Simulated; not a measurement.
Relaxations of different proposals for one formula. Tetrasilane, drawn as [SiH3][SiH2][SiH2][SiH3]. Multiplicity 1 throughout.

Start A:

```xyz
14

Si     2.1278    -0.8726     0.8828
Si     1.1091     1.1073     0.2607
Si    -0.7232     0.7853    -1.1387
Si    -2.4097    -0.5088    -0.2264
H      3.2969    -0.7261     1.7540
H      1.1857    -1.7401     1.5976
H      2.5797    -1.6266    -0.2899
H      2.0948     2.0227    -0.3395
H      0.6632     1.8385     1.4600
H     -0.2458     0.1479    -2.3798
H     -1.2756     2.0624    -1.6208
H     -2.8787     0.0419     1.0486
H     -3.5973    -0.6678    -1.0702
H     -1.9271    -1.8639     0.0615
```
Charge 0, spin multiplicity 1.

Calculation: PBE/def2-TZVP, restricted.

```tsv
	start	first stationary point	final structure	point group; torsions Si1-Si2-Si3-Si4, Si2-Si3-Si4-H12 (°)	ΔE (kcal/mol)
A	reference geometry (rough xTB geometry)	minimum	same bonds	C2; 61, 59	0.2
B	torsions set: Si1-Si2-Si3-Si4 = 120 deg, Si2-Si3-Si4-H12 = 180 deg	minimum	same bonds	C2h; -179, 180	0.0
C	torsions set: Si1-Si2-Si3-Si4 = 180 deg, Si2-Si3-Si4-H12 = 120 deg	first-order saddle (Cs; mode on H; against the end: another conformation, H–Si–Si–Si torsions 1/58/59/60° against 59/60°)	same bonds	C2h; -180, 60	0.0
D	torsions set: Si1-Si2-Si3-Si4 = 90 deg, Si2-Si3-Si4-H12 = 120 deg	minimum	same bonds	C2; 62, 179	0.2
E	flat 2D drawing taken as the geometry	saddle of order 5 (C2v; mode on H)	complex of H4Si + H4Si + H2Si2 (closest contact Si···H 3.1 Å)	C2	73.8
```

A symmetric start tends to keep its symmetry and may stop on a saddle point; such points were followed down their imaginary modes. ΔE is the electronic energy of the final structure above the lowest one found. Bonds are judged by distance (1.2 times the sum of covalent radii, 1.32 for bridging hydrogen, 1.5 where pieces are held stiffly; atoms across a flat four-ring of two O, N, S or halogen bridges, and doubly bridged s-block atoms, are not joined). An optimiser finds the nearest stationary point, so a lower structure may exist.
E: Distances between the pieces and their soft modes are only loosely converged.
